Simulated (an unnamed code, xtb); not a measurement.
Pulling on the Cd1–H2 bond in CdH2O (SMILES [OH][CdH]) (multiplicity 1 held, fragments rigid). Energies count from the point at 1.644 Å.
Geometry at that point (charge 0, multiplicity 1):
```xyz
4

Cd    -0.2673    -0.0991    -0.0305
H     -1.7878    -0.6990    -0.2066
O      1.6116     0.5006     0.1771
H      1.7266     1.4525     0.2546
```

| level | energy at R = 5.261 Å (kcal/mol) | cost |
|---|---|---|
| GFN2-xTB | 84.95 | - |
| R-HF/def2-SVP | 141.17 | - |
| U-HF/def2-SVP | 52.48 | - |
| R-MP2/def2-SVP | 105.09 | - |
| U-MP2/def2-SVP | 68.77 | - |
| R-SCS-MP2/def2-SVP | 96.18 | - |
| U-SCS-MP2/def2-SVP | 70.66 | - |
| R-CCSD/def2-SVP | 81.78 | - |
| U-CCSD/def2-SVP | 70.81 | - |
| R-CCSD(T)/def2-SVP | 61.19 | - |
| U-CCSD(T)/def2-SVP | 71.18 | - |
| R-CCSDT/def2-SVP | 71.82 | - |
| R-CCSDT(Q)/def2-SVP | 69.64 | - |
| CASSCF(2,2)/def2-SVP | 63.07 | - |
| SC-NEVPT2 on CASSCF(2,2)/def2-SVP | 68.49 | ×1 |
| FIC-NEVPT4(SD) on CASSCF(2,2)/def2-SVP | 71.01 | ×1 |
| FIC-MRCISD on CASSCF(2,2)/def2-SVP | 70.57 | - |
| FIC-MRCISD+Q on CASSCF(2,2)/def2-SVP | 71.90 | ×2 |

The rows run from 52.48 (U-HF/def2-SVP) to 141.17 kcal/mol (R-HF/def2-SVP). In def2-SVP the value moves R-HF 141.17, R-MP2 105.09, R-CCSD 81.78, R-CCSD(T) 61.19, a shift of -79.98 from R-HF to R-CCSD(T). At this length the closed-shell reference breaks down, so R-CCSD ends too high and R-CCSD(T), whose triples correction overshoots, too low: these are failures of the methods and not the bond's true energy, and U-CCSD(T) and the NEVPT and MRCI rows lie between 68.49 and 71.90 kcal/mol.

Restricted levels (R-, RO-) in cc, def2 and unpolarised 6-31G sets keep to the state of the molecule at rest. U- levels take the lowest unrestricted solution at each point, which mixes spins at long bonds. Active spaces are followed from a long bond inwards. Levels need not reach the same state.

Cores are frozen in the correlated methods.

Doubts at one or more of the structures used: a restricted determinant that unrestricted orbitals would lower (R-HF/def2-SVP, R-MP2/def2-SVP, R-SCS-MP2/def2-SVP, R-CCSD/def2-SVP, R-CCSD(T)/def2-SVP, R-CCSDT/def2-SVP, R-CCSDT(Q)/def2-SVP); a spin-contaminated determinant (U-HF/def2-SVP, U-MP2/def2-SVP, U-SCS-MP2/def2-SVP, U-CCSD/def2-SVP, U-CCSD(T)/def2-SVP); other coupled-cluster roots lie near (R-CCSD/def2-SVP, R-CCSD(T)/def2-SVP, R-CCSDT/def2-SVP, R-CCSDT(Q)/def2-SVP); T1 above 0.05 (R-CCSD/def2-SVP, R-CCSD(T)/def2-SVP, R-CCSDT/def2-SVP, R-CCSDT(Q)/def2-SVP).

The values were computed with the unnamed code (Gaussian basis) for Hartree–Fock, density functionals and correlated methods; xtb for the GFN methods.  In def2 rows elements past Kr take small-core potentials, without spin–orbit coupling. The GFN methods have no spin term and hold the electronic entropy of 300 K.

Costs are rough ratios of core time to FIC-NEVPT4(SD) on CASSCF(2,2)/def2-SVP (about 1.6 s over the structures, on one shared machine); a dash marks a level with no comparable run of its own.

The unnamed code is a quantum-chemistry and plane-wave program.
